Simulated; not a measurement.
Results of a calculation; reference values are marked as such.
Mt I, 109 electrons, occupied as [Rn] 5f14 6d7 7s2 (a chosen configuration; the ground configuration is not known).

Code: a radial shooting solver on a logarithmic mesh with Libxc functionals. Model: scalar-relativistic Kohn-Sham, BLYP, spin-polarised, spherical densities, point nucleus; open shells are filled with parallel spins first (spin-orbit coupling, left out, can overturn this in heavy ions).

Energy parts (eV):
| part | energy |
|---|---|
| total | -1189246.48 |
| kinetic | 1561200.48 |
| electron-nucleus | -3159427.16 |
| Hartree | 426692.22 |
| exchange-correlation | -17712.02 |

Orbitals (lengths in bohr, moments of r in powers of bohr):
| orbital | occ. | eigenvalue (eV) | <1/r> | <r> |
|---|---|---|---|---|
| 1s up | 1 | -179653.1 | 178.3 | 0.01025 |
| 1s down | 1 | -179653.1 | 178.3 | 0.01025 |
| 2s up | 1 | -36089.39 | 41.93 | 0.04311 |
| 2s down | 1 | -36089.31 | 41.93 | 0.04311 |
| 2p up | 3 | -27450.73 | 30.22 | 0.04307 |
| 2p down | 3 | -27450.65 | 30.22 | 0.04307 |
| 3s up | 1 | -9587.293 | 14.97 | 0.1124 |
| 3s down | 1 | -9587.262 | 14.97 | 0.1124 |
| 3p up | 3 | -7277.828 | 11.81 | 0.1216 |
| 3p down | 3 | -7277.796 | 11.81 | 0.1216 |
| 3d up | 5 | -5830.811 | 10.68 | 0.1120 |
| 3d down | 5 | -5830.752 | 10.68 | 0.1120 |
| 4s up | 1 | -2689.861 | 6.536 | 0.2401 |
| 4s down | 1 | -2689.791 | 6.536 | 0.2401 |
| 4p up | 3 | -1943.757 | 5.345 | 0.2683 |
| 4p down | 3 | -1943.696 | 5.345 | 0.2683 |
| 4d up | 5 | -1392.766 | 4.792 | 0.2771 |
| 4d down | 5 | -1392.692 | 4.792 | 0.2771 |
| 4f up | 7 | -869.3161 | 4.439 | 0.2640 |
| 4f down | 7 | -869.2451 | 4.439 | 0.2640 |
| 5s up | 1 | -673.8686 | 3.076 | 0.4768 |
| 5s down | 1 | -673.6994 | 3.076 | 0.4769 |
| 5p up | 3 | -428.3480 | 2.522 | 0.5509 |
| 5p down | 3 | -428.1989 | 2.522 | 0.5509 |
| 5d up | 5 | -230.7207 | 2.145 | 0.6252 |
| 5d down | 5 | -230.5744 | 2.145 | 0.6251 |
| 5f up | 7 | -49.6672 | 1.677 | 0.7771 |
| 5f down | 7 | -49.3565 | 1.681 | 0.7744 |
| 6s up | 1 | -113.1924 | 1.364 | 0.9964 |
| 6s down | 1 | -112.5485 | 1.369 | 0.9935 |
| 6p up | 3 | -50.8682 | 1.036 | 1.262 |
| 6p down | 3 | -49.6583 | 1.042 | 1.257 |
| 6d up | 5 | -6.3071 | 0.6584 | 1.974 |
| 6d down | 2 | -4.8953 | 0.6468 | 2.031 |
| 7s up | 1 | -8.5155 | 0.4783 | 2.656 |
| 7s down | 1 | -7.4963 | 0.4632 | 2.739 |

The highest occupied level is 6d down at -4.895 eV. The density falls to 0.001 e/bohr^3 at r = 4.55 bohr. Summed over all electrons, <r^2> = 82.20 bohr^2, which gives a Langevin (diamagnetic) susceptibility term of -65.1 x 10^-6 cm^3/mol.

Timing: the run behind this took 0.58 s of wall time on one thread (processor not recorded).
